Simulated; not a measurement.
Saddle point of C₃H₁₀Si, singlet (C₃H₆ (C=CC) + SiH₄ → C₃H₁₀Si (CCC[SiH3]); bonds formed: Si1–C6, H2–C7; bonds broken: Si1–H2), PBE0-D4/def2-TZVP structure:

```xyz
14
angstrom
Si -1.3198 -0.8763 0.4252
H -1.2245 0.6055 -0.1358
H -0.7898 -1.3196 -0.9210
H -2.4419 -1.8953 0.5070
H -1.5366 -0.2682 1.7851
C 0.7354 -0.5367 0.8494
C 0.4350 0.6852 0.2253
C 0.8548 0.9404 -1.1802
H 0.8473 -0.5687 1.9249
H 1.3170 -1.2627 0.2928
H 0.2024 1.5374 0.8565
H 0.3946 1.8365 -1.5967
H 1.9425 1.0452 -1.2328
H 0.5837 0.0775 -1.7997
```

Energies are electronic, without zero-point energy. Barriers and step energies count from the start structure reached by relaxing down the imaginary mode; all methods use the PBE0-D4 structures, on which another method's saddle can fall below an end. Computed with an electronic-structure code (basis: def2-TZVPP, with def2-QZVPP for the basis limit); correlated methods freeze the cores. B3LYP uses VWN-RPA correlation. Extrapolation: Hartree–Fock as exp(−7.88 √X), correlation as X^−2.97.

```csv
method,barrier (eV),step energy (eV)
SPW92,1.335,-1.502
PBE-D4,1.751,-1.224
BLYP-D4,2.131,-0.978
r2SCAN-D4,1.898,-1.247
B97M-V,1.972,-1.188
PBE0-D4,1.910,-1.336
B3LYP-D4,2.235,-1.088
r2SCAN0-D4,?,-1.332
BHLYP-D4,2.448,-1.185
CAM-B3LYP-D4,?,-1.176
wB97X-V,2.202,-1.287
wB97M-V,2.137,-1.222
B2PLYP,2.286,-1.121
PBE-QIDH,2.052,-1.391
RPA on PBE,?,-1.121
HF,3.134,-0.983
MP2,2.176,-1.276
CCSD,2.402,-1.177
CCSD(T),2.254,-1.171
```

Task: Fill in the withheld barriers. (Judge from chemistry; the value comes from the calculation.)

Result: The calculation gives: RPA on PBE 2.269; CAM-B3LYP-D4 2.311; r2SCAN0-D4 2.003 eV. Each is the energy of the saddle less that of the start structure, by the same method.

For comparison, the barrier by CCSD(T) at an estimated basis limit (MP2 extrapolated from triple and quadruple zeta, plus CCSD(T) − MP2 in triple zeta) is 2.221 eV.

The T1 diagnostic stays at or below 0.018.

For scale, one of the runs: CCSD(T)/def2-TZVPP, 275 basis functions (an equivalent command: `dft run in.yaml --threads 4`). Hardware: 4 CPU threads, shared host. Wall time 2.8 min; peak host memory 7.4 GiB.
